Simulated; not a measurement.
Input:

Input:
```yaml
crystal:
  periodic: [false, false, false]
  atoms:
    - {symbol: Sn, position_ang: [-0.23674923, -0.10617803, -0.19253129]}
    - {symbol: O, position_ang: [1.32786693, 0.48413179, 1.06256318]}
    - {symbol: H, position_ang: [1.21452635, 1.43584692, 1.12605885]}
basis:
  gaussian:
    orbitals: def2-TZVPD
hamiltonian:
  xc: {name: r2SCAN}
total_charge: -1
output: {forces: true}
```

Predict the final energy.

-290.20963 Eh (r2SCAN/def2-TZVPD, with the def2 effective core potential on Sn) for the restricted closed-shell singlet of SnOH⁻. The triplet, which may lie lower, was not computed in this run. The basis has 105 functions.
